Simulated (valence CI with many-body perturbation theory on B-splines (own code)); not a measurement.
**Ladder of approximations for Ds⁹⁶⁺**

Computed by configuration interaction combined with many-body perturbation theory (CI+MBPT): four valence electrons over a frozen Dirac-Fock core [Ne], a basis of 11 s, 11 p, 9 d, 7 f, 5 g, 2 h, 1 i functions for each j, with the one-electron correlation potential Σ1 (screened to all orders), the two-electron term Σ2, the three-electron term Σ3, Breit, model QED; selected single and double excitations, second order for the rest (own B-spline code, finite nucleus).

No measured spectrum was set against this ion. As an estimate, large intervals hold to a few tenths of a per cent, small ones and those within an open d or f shell to about a per cent.

Each rung adds one term. CI alone is the Dirac-Coulomb CI over the frozen core; QED comes last and gives the full result, which names the levels. Energies are above (3s^2 3p1/2^2) J=0 on the same rung, in eV.

Levels are named by their leading jj configuration (3d3/2^4 stands for four electrons in 3d with j = 3/2), which in mixed levels can hold well under half, so a name can repeat and another be missing. Letters in brackets count levels of one name in rising energy.

```csv
Level,CI alone,Σ1,Σ2,Σ3,Breit,QED,Full
(3s^2 3p1/2 3p3/2) J=1,2719.0,+0.71,+0.51,-0.02,-30.94,-0.30,2688.9
(3s^2 3p1/2 3p3/2) J=2,2733.6,+0.71,+0.47,-0.04,-32.79,-0.32,2701.6
(3s 3p1/2^2 3p3/2) J=2,3044.4,+0.22,+0.31,+0.07,-12.99,-17.58,3014.5
(3s 3p1/2^2 3p3/2) J=1,3079.3,+0.24,+0.11,-0.02,-16.98,-14.14,3048.5
(3s^2 3p1/2 3d3/2) J=2,3092.4,+0.29,+0.19,-0.18,-32.54,-6.78,3053.3
(3s^2 3p1/2 3d3/2) J=1,3182.0,+0.27,-0.78,-0.27,-24.77,-10.28,3146.1
(3s 3p1/2^2 3d3/2) J=1,3422.7,-0.20,-0.09,-0.14,-10.06,-24.08,3388.1
(3s 3p1/2^2 3d3/2) J=2,3438.0,-0.20,-0.13,-0.18,-11.69,-24.06,3401.7
(3s^2 3p1/2 3d5/2) J=2,3634.5,+0.73,-0.12,-0.28,-39.94,-5.26,3589.7
(3s^2 3p1/2 3d5/2) J=3,3642.4,+0.73,-0.02,-0.30,-43.05,-5.20,3594.5
(3s 3p1/2^2 3d5/2) J=3,3961.8,+0.23,-0.33,-0.23,-21.78,-23.04,3916.6
(3s 3p1/2^2 3d5/2) J=2,3986.2,+0.23,-0.35,-0.30,-20.23,-23.05,3942.5
(3s^2 3p3/2^2) J=2,5467.8,+1.42,+0.94,-0.07,-61.35,-0.83,5407.9
(3s^2 3p3/2^2) J=0,5499.3,+1.42,+0.88,-0.10,-59.04,-0.86,5441.6
(3s 3p1/2 3p3/2^2) J=2 [a],5741.2,+0.93,+1.04,+0.05,-43.08,-17.65,5682.5
(3s 3p1/2 3p3/2^2) J=3,5778.5,+0.93,+0.80,+0.02,-46.62,-17.86,5715.8
(3s 3p1/2 3p3/2^2) J=0,5784.6,+0.94,+0.98,0.00,-43.90,-15.57,5727.1
(3s 3p1/2 3p3/2^2) J=2 [b],5809.9,+0.96,+0.60,-0.05,-50.99,-13.50,5747.0
(3s 3p1/2 3p3/2^2) J=1 [a],5814.4,+0.95,+0.61,-0.05,-48.57,-14.26,5753.1
```

The middle columns are the shifts that each term adds.

(1) How does the ionisation energy move along the ladder, and which term matters most?

Answers

(1) CI alone 18433, + Σ1 18435, + Σ2 18435, + Σ3 18435, + Breit 18385, + QED 18379 eV. The largest step is Breit, -50 eV. NIST lists 18400 ± 400 eV (theoretical).

Time and hardware: the run behind this took 5 min (wall time) on one thread of AMD EPYC 7R43 (Zen 3). The host was shared with other jobs, which can slow a run.
